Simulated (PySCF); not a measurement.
Molecule: `CCC#CC(=O)C(F)(F)F`, C6H5F3O.

Bonds (- single, = double, # triple, : aromatic): C1-C2, C2-C3, C3#C4, C4-C5, C5=O6, C5-C7, C7-F8, C7-F9, C7-F10. C1 carries H11, H12, H13; C2 carries H14, H15.

Frames of a GFN2-xTB Langevin trajectory at 400 K; GIAO PBE0/pcSseg-1 shieldings in PySCF, gas phase, non-relativistic; equivalent atoms averaged within each frame.

References, each an isolated molecule treated in the same way: 13C (σref 186.93) and 1H (σref 31.72) against TMS; H2O for 17O (σref 336.08); CFCl3 for 19F (σref 170.95). The references are static minima.

How do the shifts (ppm) fluctuate along the trajectory?

Answers


```csv
time (fs),C5,C3,C7,C4,C2,C1,O6,F8/F9/F10,H14/H15,H11/H12/H13
optimised geometry,172.4,117.5,125.9,82.5,16.0,15.3,664.9,-90.6,2.70,1.38
250,184.9,137.2,130.5,81.9,16.7,11.8,754.7,-80.3,3.29,1.71
425,170.9,127.1,124.3,88.0,18.9,18.0,665.1,-82.8,2.98,2.36
625,169.0,116.5,119.5,84.6,17.2,13.0,671.2,-93.7,3.78,1.53
800,173.5,125.3,135.8,84.3,13.1,10.2,652.5,-67.2,2.23,1.28
1000,175.0,126.8,134.9,80.9,16.2,9.1,711.1,-68.9,2.49,1.23
mean of frames,174.7,126.6,129.0,83.9,16.4,12.4,690.9,-78.6,2.96,1.62
standard deviation,6.2,7.3,7.0,2.8,2.1,3.4,41.9,10.9,0.62,0.46
```

5 frames give an uncertainty of the mean of about the standard deviation over 2.2 at best, since frames this close in time may not be independent; classical motion lacks zero-point vibration, and the reference would need the same averaging.

Time and hardware: 6 timed runs behind this (PBE0/pcSseg-1 NMR shielding; inputs of 15 atoms) took 22 to 76 s of wall time each (median 24 s), on one thread of AMD EPYC 7B13 or Intel Xeon at 2.7 GHz. The hosts were shared, so the times are rough.
